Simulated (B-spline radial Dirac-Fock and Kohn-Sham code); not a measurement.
# Auger decay of the 3d5/2 hole in Th³⁺

System: thorium as Th³⁺ in the configuration 1s2 2s2 2p6 3s2 3p6 3d10 4s2 4p6 4d10 4f14 5s2 5p6 5d10 5f1 6s2 6p6, inside a Watson sphere of charge -3 and radius 1.6 Å (a model of the Madelung potential; inside it an electron's potential energy is raised by 27.0 eV).

Level of theory: independent-particle radiative and Coulomb Auger rates from relativistic LDA hole-state orbitals, with Dirac-Fock energies; a radial atomic solver. Kinetic energies are configuration averages from the vacuum level; the two-hole energies are estimated from single-hole states.

| transition | kinetic energy (eV) | width (meV) | share (%) |
| --- | --- | --- | --- |
| M5-N1N5 | 1291.7 | 110 | 3.3 |
| M5-N2N5 | 1448.9 | 113 | 3.4 |
| M5-N1N7 | 1635.5 | 57.2 | 1.7 |
| M5-N3N5 | 1657.4 | 164 | 4.9 |
| M5-N2N7 | 1793.6 | 33.7 | 1.0 |
| M5-N4N5 | 1908.6 | 236 | 7.1 |
| M5-N5N5 | 1947.2 | 260 | 7.8 |
| M5-N4N7 | 2253.7 | 141 | 4.2 |
| M5-N5N6 | 2282.6 | 217 | 6.5 |
| M5-N5N7 | 2294.3 | 353 | 10.6 |
| M5-N5O3 | 2452.3 | 37.0 | 1.1 |
| M5-N5O4 | 2548.5 | 41.8 | 1.3 |
| M5-N5O5 | 2556.1 | 78.7 | 2.4 |
| M5-N6N7 | 2627.2 | 605 | 18.2 |
| M5-N7N7 | 2637.5 | 413 | 12.4 |
| M5-N7O5 | 2901.6 | 49.6 | 1.5 |

The listed channels hold 88 % of the non-radiative rate. Summed by principal shells, of 3.32 eV in all: MNN 85.2 %, MNO 13.3 %, MNP 0.7 %, MOO 0.7 %.

Values without a named source are computed, but for edge energies of neutral atoms, which are taken from tables.
